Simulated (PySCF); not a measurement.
PySCF input (PW6B95/def2-TZVPD):

```python
from pyscf import gto, scf, dft

mol = gto.M(
    atom='''
    Si    0.08877179   -0.47505642    0.00414295
    O    -0.20624850    1.10372528   -0.00962554
    H    -1.10586674   -1.33436007   -0.00895570
    H     1.51304961   -0.84465226    0.02795877
    ''',
    basis='def2-tzvpd',
    charge=1,
    spin=1,
    verbose=4,
)

mf = dft.UKS(mol, xc='pw6b95').density_fit(auxbasis='def2-universal-jkfit')
mf.grids.level = 3
mf.conv_tol = 1e-9
mf.max_cycle = 100
mf.max_memory = 1500
mf.kernel()
if not mf.converged:
    mf = mf.newton()
    mf.kernel(mf.make_rdm1())
for _ in range(2):
    mo, _, stable, _ = mf.stability(return_status=True)
    if stable:
        break
    mf.kernel(mf.make_rdm1(mo, mf.mo_occ))
mf.analyze()
```

Output:

```
PySCF version 2.14.0

[INPUT] verbose = 4
[INPUT] num. atoms = 4
[INPUT] num. electrons = 23
[INPUT] charge = 1
[INPUT] spin (= nelec alpha-beta = 2S) = 1
[INPUT] symmetry False subgroup None
[INPUT] Mole.unit = angstrom
[INPUT] Symbol           X                Y                Z      unit          X                Y                Z       unit  Magmom
[INPUT]  1 Si     0.088771790000  -0.475056420000   0.004142950000 AA    0.167754370687  -0.897726527516   0.007829040848 Bohr   0.0
[INPUT]  2 O     -0.206248500000   1.103725280000  -0.009625540000 AA   -0.389753178602   2.085738495959  -0.018189634401 Bohr   0.0
[INPUT]  3 H     -1.105866740000  -1.334360070000  -0.008955700000 AA   -2.089785268866  -2.521575083855  -0.016923820254 Bohr   0.0
[INPUT]  4 H      1.513049610000  -0.844652260000   0.027958770000 AA    2.859249375780  -1.596161441895   0.052834418080 Bohr   0.0

nuclear repulsion = 50.4250656076151
number of shells = 39
number of NR pGTOs = 146
number of NR cGTOs = 101
basis = def2-tzvpd
ecp = {}

******** <class 'pyscf.df.df_jk.DFUKS'> ********
method = DFUKS
initial guess = minao
damping factor = 0
level_shift factor = 0
DIIS = <class 'pyscf.scf.diis.CDIIS'>
diis_start_cycle = 1
diis_space = 8
diis_damp = 0
SCF conv_tol = 1e-09
SCF conv_tol_grad = None
SCF max_cycles = 100
direct_scf = False
number electrons alpha = 12  beta = 11
XC library pyscf.dft.libxc version 7.1.2
    S. Lehtola, C. Steigemann, M. J. T. Oliveira, and M. A. L. Marques,  SoftwareX 7, 1–5 (2018)
XC functionals = pw6b95
    Y. Zhao and D. G. Truhlar,  J. Phys. Chem. A 109, 5656 (2005)
radial grids:
    Treutler-Ahlrichs [JCP 102, 346 (1995); DOI:10.1063/1.469408] (M4) radial grids

becke partition: Becke, JCP 88, 2547 (1988); DOI:10.1063/1.454033
pruning grids: <function nwchem_prune>
grids dens level: 3
symmetrized grids: False
atomic radii adjust function: <function treutler_atomic_radii_adjust>
small_rho_cutoff = 0
Set gradient conv threshold to 3.16228e-05
tot grids = 52880
******** <class 'pyscf.df.df.DF'> ********
auxbasis = def2-universal-jkfit
init E= -366.158806589678
  alpha nocc = 12  HOMO = -0.367931704471054  LUMO = -0.115373086089392
  beta  nocc = 11  HOMO = -0.452118294577097  LUMO = -0.36793170447104

WARN: HOMO -0.367931704471054 >= LUMO -0.36793170447104

cycle= 1 E= -365.574478722265  delta_E= 0.584  |g|= 0.715  |ddm|= 1.09
[...]
  beta  nocc = 11  HOMO = -0.649129090512376  LUMO = -0.459315045042409
  HOMO = -0.649129090512  LUMO = -0.459315045042  gap/eV = 5.16510
Extra cycle  E= -365.902100835114  delta_E= -2.78e-11  |g|= 1.73e-05  |ddm|= 2.05e-05
converged SCF energy = -365.902100835114  <S^2> = 0.75615013  2S+1 = 2.0061407
uhf_internal: lowest eigs of H = [0.05748235 0.14661302 0.30996589]
<class 'pyscf.df.df_jk.DFUKS'> wavefunction is stable in the internal stability analysis
**** SCF Summaries ****
Total Energy =                        -365.902100835114254
Nuclear Repulsion Energy =              50.425065607615089
One-electron Energy =                 -598.978512172287765
Two-electron Energy =                  182.651345729558443
Two-electron Coulomb Energy =          212.934456708249854
DFT Exchange-Correlation Energy =      -30.283110978691418
HOMO-LUMO gap [eV] =                     5.165103263301093
**** MO energy ****
                             alpha | beta                alpha | beta
MO #1   energy= -66.7905911473034  | -66.7911348238212  occ= 1 | 1
MO #2   energy= -19.6564866796536  | -19.6329118548318  occ= 1 | 1
MO #3   energy= -5.71432647706142  | -5.71484614874342  occ= 1 | 1
MO #4   energy= -4.05329175866359  | -4.05410874793289  occ= 1 | 1
MO #5   energy= -4.04589368550621  | -4.0464575869992   occ= 1 | 1
MO #6   energy= -4.04338496528792  | -4.04393739226659  occ= 1 | 1
MO #7   energy= -1.32980799365922  | -1.25797628439648  occ= 1 | 1
MO #8   energy= -0.832771079585605 | -0.821271327784558 occ= 1 | 1
MO #9   energy= -0.749588316347651 | -0.682871386834155 occ= 1 | 1
MO #10  energy= -0.706182190621184 | -0.681778513020953 occ= 1 | 1
MO #11  energy= -0.678053335067761 | -0.649129090512376 occ= 1 | 1
MO #12  energy= -0.662665364166671 | -0.459315045042409 occ= 1 | 0
MO #13  energy= -0.349844586794383 | -0.348016926417593 occ= 0 | 0
MO #14  energy= -0.255047912393169 | -0.249726849179507 occ= 0 | 0
MO #15  energy= -0.237303506181643 | -0.234957312714101 occ= 0 | 0
MO #16  energy= -0.151018886382537 | -0.150757335781579 occ= 0 | 0
MO #17  energy= -0.12733522975751  | -0.127189627795187 occ= 0 | 0
MO #18  energy= -0.123851128037905 | -0.1078934179453   occ= 0 | 0
MO #19  energy= -0.100394561674381 | -0.0918819068800744 occ= 0 | 0
MO #20  energy= -0.0707165994088621 | -0.0715838308005765 occ= 0 | 0
MO #21  energy= -0.0662721331644563 | -0.0645591443661286 occ= 0 | 0
MO #22  energy= -0.0645465857219143 | -0.0630398562306589 occ= 0 | 0
MO #23  energy= -0.0299808690885576 | -0.0286676666382346 occ= 0 | 0
MO #24  energy= -0.015375461280975 | -0.0148819586057243 occ= 0 | 0
MO #25  energy= -0.0102529403547104 | -0.00732934305119587 occ= 0 | 0
MO #26  energy= 0.0248694759481232 | 0.025874004364219  occ= 0 | 0
MO #27  energy= 0.0293397171512066 | 0.0322961315925498 occ= 0 | 0
MO #28  energy= 0.0486949760363992 | 0.0478992609131554 occ= 0 | 0
MO #29  energy= 0.0577933541313906 | 0.0593064086691822 occ= 0 | 0
MO #30  energy= 0.0632116448252402 | 0.0630226661691383 occ= 0 | 0
MO #31  energy= 0.0781498331128573 | 0.0781435818271176 occ= 0 | 0
MO #32  energy= 0.0904947089472736 | 0.0911690320255581 occ= 0 | 0
MO #33  energy= 0.114498453672135  | 0.115464351015504  occ= 0 | 0
MO #34  energy= 0.115428265306761  | 0.117519776617872  occ= 0 | 0
MO #35  energy= 0.13694862819398   | 0.136812674326031  occ= 0 | 0
MO #36  energy= 0.178676175977491  | 0.179829162506392  occ= 0 | 0
MO #37  energy= 0.188651705192888  | 0.198816633249829  occ= 0 | 0
MO #38  energy= 0.206719780947357  | 0.207536868530201  occ= 0 | 0
MO #39  energy= 0.238420204355013  | 0.243361717253404  occ= 0 | 0
MO #40  energy= 0.249468867189669  | 0.251128507844247  occ= 0 | 0
MO #41  energy= 0.289574194519705  | 0.294319620068451  occ= 0 | 0
MO #42  energy= 0.303106858290065  | 0.307245123344808  occ= 0 | 0
MO #43  energy= 0.316423496619428  | 0.327616867273525  occ= 0 | 0
MO #44  energy= 0.32451466203769   | 0.330978856590038  occ= 0 | 0
MO #45  energy= 0.327939595569022  | 0.331429981219317  occ= 0 | 0
MO #46  energy= 0.415704181533195  | 0.41913767505761   occ= 0 | 0
MO #47  energy= 0.428288170111272  | 0.429367553786972  occ= 0 | 0
MO #48  energy= 0.460002304996443  | 0.464658140631752  occ= 0 | 0
MO #49  energy= 0.488962014189016  | 0.493671543152207  occ= 0 | 0
MO #50  energy= 0.558458572137418  | 0.582576557086703  occ= 0 | 0
MO #51  energy= 0.614324844431778  | 0.624674266616846  occ= 0 | 0
MO #52  energy= 0.711555631685349  | 0.714528006966719  occ= 0 | 0
MO #53  energy= 0.730873113403091  | 0.729919432457049  occ= 0 | 0
MO #54  energy= 0.766925960690333  | 0.765991734312103  occ= 0 | 0
MO #55  energy= 0.778578842094877  | 0.780640513052752  occ= 0 | 0
MO #56  energy= 0.792352609830025  | 0.800171603452069  occ= 0 | 0
MO #57  energy= 0.811600859230337  | 0.810554839123608  occ= 0 | 0
MO #58  energy= 0.822186795788402  | 0.825697961979387  occ= 0 | 0
MO #59  energy= 0.873231508528001  | 0.872133844156146  occ= 0 | 0
MO #60  energy= 0.91838509584122   | 0.916852220968439  occ= 0 | 0
MO #61  energy= 0.925506941982538  | 0.927005755999149  occ= 0 | 0
MO #62  energy= 0.932855627939454  | 0.936539239669216  occ= 0 | 0
MO #63  energy= 1.0305716901715    | 1.03734041874804   occ= 0 | 0
MO #64  energy= 1.15812748967561   | 1.15709325357371   occ= 0 | 0
MO #65  energy= 1.16208028584101   | 1.16588615570644   occ= 0 | 0
MO #66  energy= 1.24616904106703   | 1.24738043332906   occ= 0 | 0
MO #67  energy= 1.35183478610304   | 1.35419369762777   occ= 0 | 0
MO #68  energy= 1.44908434094313   | 1.48855575785046   occ= 0 | 0
MO #69  energy= 1.45477047218227   | 1.49064484928909   occ= 0 | 0
MO #70  energy= 1.61574040590466   | 1.63345598671071   occ= 0 | 0
MO #71  energy= 1.62828758651059   | 1.63826153889424   occ= 0 | 0
MO #72  energy= 1.64381140917182   | 1.64846389398741   occ= 0 | 0
MO #73  energy= 1.65973878977316   | 1.69093701681354   occ= 0 | 0
MO #74  energy= 1.78104896508338   | 1.78838888533021   occ= 0 | 0
MO #75  energy= 1.96651046752506   | 1.97877523450368   occ= 0 | 0
MO #76  energy= 1.99101084337744   | 2.00831312119756   occ= 0 | 0
MO #77  energy= 2.14057861764836   | 2.16264010822103   occ= 0 | 0
MO #78  energy= 2.25622202266198   | 2.26171278629722   occ= 0 | 0
MO #79  energy= 2.45546673244827   | 2.4769648969149    occ= 0 | 0
MO #80  energy= 2.49547749203804   | 2.50284614537404   occ= 0 | 0
MO #81  energy= 2.56721630445367   | 2.64423252634048   occ= 0 | 0
MO #82  energy= 2.64478512681124   | 2.65116569125808   occ= 0 | 0
MO #83  energy= 2.76874695862304   | 2.79762618857131   occ= 0 | 0
MO #84  energy= 3.24325352914511   | 3.27254086581524   occ= 0 | 0
MO #85  energy= 4.79162443522156   | 4.854424860049     occ= 0 | 0
MO #86  energy= 4.79884102499034   | 4.85776722598914   occ= 0 | 0
MO #87  energy= 4.85098210218218   | 4.89431163084639   occ= 0 | 0
MO #88  energy= 4.8768882316803    | 4.92104387624949   occ= 0 | 0
MO #89  energy= 4.95250376210411   | 4.97340506141632   occ= 0 | 0
MO #90  energy= 4.9618917259126    | 5.00666056682105   occ= 0 | 0
MO #91  energy= 4.98852310337401   | 5.01561348096767   occ= 0 | 0
MO #92  energy= 5.79339240423751   | 5.79093331741656   occ= 0 | 0
MO #93  energy= 6.01170279256564   | 6.01593526621247   occ= 0 | 0
MO #94  energy= 6.02084647551996   | 6.1076836178548    occ= 0 | 0
MO #95  energy= 6.03179210360955   | 6.119711364234     occ= 0 | 0
MO #96  energy= 6.24222150898894   | 6.26309577918978   occ= 0 | 0
MO #97  energy= 6.25406552046288   | 6.30056424197836   occ= 0 | 0
MO #98  energy= 6.29317025677931   | 6.3306377329457    occ= 0 | 0
MO #99  energy= 6.54922748653382   | 6.57586779073375   occ= 0 | 0
MO #100 energy= 10.808203609897    | 10.8073894194373   occ= 0 | 0
MO #101 energy= 43.2384959659948   | 43.2632304142355   occ= 0 | 0

To work with the spin densities directly, `use mulliken_meta_spin()` only printing them here.
```
